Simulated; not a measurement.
Cost and result for the atomization energy of CH₉BSi₃, SMILES `[SiH3]B1C[SiH]1[SiH3]` (14 atoms, 14 bonds).

Z-matrix (Å, degrees):
```
Si
B 1 1.987
H 1 1.490 2 110.7
H 1 1.491 2 114.0 3 122.4
H 1 1.491 2 108.1 3 -117.6
C 2 1.489 1 136.9 3 -108.1
Si 2 1.919 1 136.2 3 9.7
H 6 1.093 2 123.6 1 -149.5
H 6 1.089 2 122.8 1 9.7
Si 7 2.322 2 129.2 1 152.5
H 7 1.491 2 117.0 1 -30.9
H 10 1.488 7 107.8 2 6.1
H 10 1.487 7 110.2 2 -113.2
H 10 1.488 7 111.8 2 126.0
```

Total charge 0; spin multiplicity 1. All single points use the PBE0-D4/def2-TZVP geometry. Program: an electronic-structure code. All runs use 4 threads of an Arm Neoverse V2 on a shared host. Times are those of one run each, without the atoms' runs, and a repeat can differ threefold. Electronic energies, without spin–orbit coupling; frozen cores. CCSD(T)/CBS adds CCSD(T) − MP2 in def2-TZVPP to the MP2 limit, and its time is that of the two runs behind it. T1 = 0.015. B3LYP takes the VWN-RPA correlation (the form of Gaussian; ORCA's B3LYP/G).

CCSD(T)/CBS is a level of theory with its own doubt, some kJ/mol a heavy atom from the limit and from the frozen cores, so smaller differences don't rank the functionals.

| level | functions | wall time |
| --- | --- | --- |
| PBE-D4/def2-TZVPP (with forces) | 314 | 3.2 s |
| PBE0-D4/def2-TZVPP | 314 | 4.1 s |
| r2SCAN-D4/def2-TZVPP (with forces) | 314 | 6 s |
| B3LYP-D4/def2-TZVPP (with forces) | 314 | 6.5 s |
| B2PLYP/def2-TZVPP | 314 | 7 s |
| ωB97X-V/def2-TZVPP | 314 | 11 s |
| ωB97M-V/def2-TZVPP (with forces) | 314 | 16 s |
| MP2/def2-QZVPP | 594 | 30 s |
| CCSD(T)/def2-TZVPP | 314 | 13 min |
| CCSD(T)/CBS(def2) | – | 13 min |

**Question.** What atomization energy does each give, and how far from CCSD(T)/CBS? (Estimate.)

**Answer.** Computed: 
```tsv
level	atomization (kJ/mol)	difference from CCSD(T)/CBS	per bond
PBE-D4/def2-TZVPP (with forces)	4472.7	27.4	2.0
PBE0-D4/def2-TZVPP	4448.5	3.2	0.2
r2SCAN-D4/def2-TZVPP (with forces)	4481.5	36.2	2.6
B3LYP-D4/def2-TZVPP (with forces)	4454.4	9.1	0.7
B2PLYP/def2-TZVPP	4389.1	-56.2	-4.0
ωB97X-V/def2-TZVPP	4485.5	40.2	2.9
ωB97M-V/def2-TZVPP (with forces)	4459.1	13.8	1.0
MP2/def2-QZVPP	4399.2	-46.1	-3.3
CCSD(T)/def2-TZVPP	4338.1	-107.2	-7.7
CCSD(T)/CBS(def2)	4445.3	0.0	0.0
```

The D4 term adds +54.2 kJ/mol with B3LYP and +28.8 kJ/mol with PBE0; it sums over pairs of atoms, weighted by their polarisabilities, and B3LYP, whose exchange is more repulsive, gets the larger term. From PBE to PBE0 (25 % exact exchange), in def2-TZVPP and without D4, the atomization energy moves by −19.5 kJ/mol: exact exchange takes away binding that semilocal exchange gives to molecules. In def2-TZVPP, CCSD(T) changes the Hartree–Fock value by +971.1 kJ/mol (the triples alone add +55.7 kJ/mol) and MP2 changes it by +968.7 kJ/mol; breaking electron pairs costs correlation energy, which Hartree–Fock lacks.
